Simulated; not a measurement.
Results of a calculation; reference values are marked as such.
Species: the cadmium ion Cd2+. Configuration: [Kr] 4d9.75 5s0.25 (fractional occupations, a model configuration). Level of theory: Dirac Kohn-Sham, PBE, spin-unpolarised, spherical densities, point nucleus; open shells fill j = l - 1/2 first (a radial shooting solver on a logarithmic mesh with Libxc functionals).

Normalised radial functions P(r) = r R(r) (large component), r in bohr:

| r | 3d5/2 |
|---|---|
| 0.001606 | 0.0000 |
| 0.002159 | 0.0000 |
| 0.00288 | 0.0001 |
| 0.003841 | 0.0002 |
| 0.005164 | 0.0004 |
| 0.006887 | 0.0009 |
| 0.009186 | 0.0021 |
| 0.01225 | 0.0048 |
| 0.01647 | 0.0108 |
| 0.02197 | 0.0235 |
| 0.0293 | 0.0496 |
| 0.0394 | 0.1033 |
| 0.05255 | 0.2014 |
| 0.07008 | 0.3711 |
| 0.09347 | 0.6358 |
| 0.1257 | 1.0052 |
| 0.1676 | 1.3988 |
| 0.2236 | 1.6932 |
| 0.3006 | 1.7250 |
| 0.4009 | 1.4227 |
| 0.5347 | 0.9098 |
| 0.7131 | 0.4266 |
| 0.9588 | 0.1306 |
| 1.279 | 0.0252 |
| 1.706 | 0.0026 |
| 2.293 | 0.0001 |
| 3.058 | 0.0000 |
| 4.079 | 0.0000 |
| 5.441 | 0.0000 |
| 7.315 | 0.0000 |
| 9.756 | 0.0000 |

3d5/2: eigenvalue -410.67 eV, 0 radial nodes, <r> = 0.336 bohr, 90 % of the charge inside 0.531 bohr.

The calculation behind this took 0.15 s of wall time on one thread (processor not recorded).
